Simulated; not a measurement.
Reactions of `[NH2][In]([SH])[O][SiH3]`.

Calculated with an electronic-structure code (gas phase, PBE0-D4/def2-TZVP geometries, no zero-point term in ΔE). CCSD(T)/CBS is the MP2 limit (def2-TZVPP, def2-QZVPP) plus CCSD(T) − MP2 in def2-TZVPP, frozen cores. This one scheme is used for every species. DFT in def2-TZVPP. def2 core potentials past Kr. For Br, Ge, In outer-core shells are correlated without core-valence functions, which leaves a few kJ/mol of doubt a bond. Scalar relativity is left out up to krypton. Each species was taken in one conformer, which may not be the lowest.

```tsv
reaction	ωB97X-V (kcal/mol)	B2PLYP (kcal/mol)	MP2/CBS(def2) (kcal/mol)	CCSD(T)/CBS(def2) (kcal/mol)
`[NH2][In]([SH])[O][SiH3]` + NH₃ → `[NH2][In]([NH2])[SH]` + `O[SiH3]`	10.6	10.6	10.8	11.1
`[NH2][In]([SH])[O][SiH3]` + HBr → `[SiH3][O][In]([SH])[Br]` + NH₃	-29.5	-29.7	-29.9	-29.4
`[NH2][In]([SH])[O][SiH3]` + `[NH2][Ge][OH]` → `[NH2][Ge][O][SiH3]` + `[NH2][In]([OH])[SH]`	0.4	-0.2	0.3	0.4
`[NH2][In]([SH])[O][SiH3]` + CH₄ → `[CH3][In]([NH2])[O][SiH3]` + H₂S	24.2	24.6	24.6	24.1
```

Largest T1 diagnostic: 0.015, for `[NH2][In]([OH])[SH]`.

Wall times of runs on species here: PBE0-D4/def2-TZVP vibrational analysis (10 runs), 1.7 s to 1.7 min each. They ran on 2 to 4 threads of various AMD EPYC and Arm Neoverse processors (where recorded), plus one NVIDIA H100 GPU for one of the runs. Some shared hosts and GPUs; development build.
